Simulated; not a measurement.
Values are calculated unless marked as measured or tabulated.
All-electron atom: the actinium ion Ac36+ in [Kr] 4d10 4f7 (the NIST ground configuration). Level of theory: non-relativistic Kohn-Sham, r2SCAN, spin-polarised, spherical densities, point nucleus; open shells are filled with parallel spins first (spin-orbit coupling, left out, can overturn this in heavy ions); meta-GGA in the generalised Kohn-Sham scheme; relativity is left out, which matters for an element this heavy (a radial shooting solver on a logarithmic mesh with Libxc functionals).

Normalised radial functions P(r) = r R(r), r in bohr:

r	4s up	4f up
0.001598	0.2015	0.0000
0.002346	0.2758	0.0000
0.003472	0.3661	0.0000
0.005138	0.4579	0.0000
0.007543	0.5170	0.0001
0.01116	0.4848	0.0004
0.01639	0.2817	0.0019
0.02426	-0.1471	0.0076
0.0359	-0.6651	0.0287
0.0527	-0.8188	0.0956
0.07799	-0.1094	0.2846
0.1145	1.0209	0.6903
0.1695	0.8763	1.3267
0.2508	-1.0425	1.8293
0.3682	-1.9952	1.6400
0.5449	-0.9682	0.8131
0.8064	-0.1319	0.1707
1.184	-0.0037	0.0106
1.752	0.0000	0.0001

4s up: eigenvalue -2169.3 eV, 3 radial nodes at r = 0.0216, 0.0809, 0.207 bohr, <r> = 0.365 bohr, 90 % of the charge inside 0.516 bohr. 4f up: eigenvalue -1526.8 eV, 0 radial nodes, <r> = 0.330 bohr, 90 % of the charge inside 0.496 bohr.

Time and hardware: the run behind this needed 0.14 s of wall time on one thread (processor not recorded).
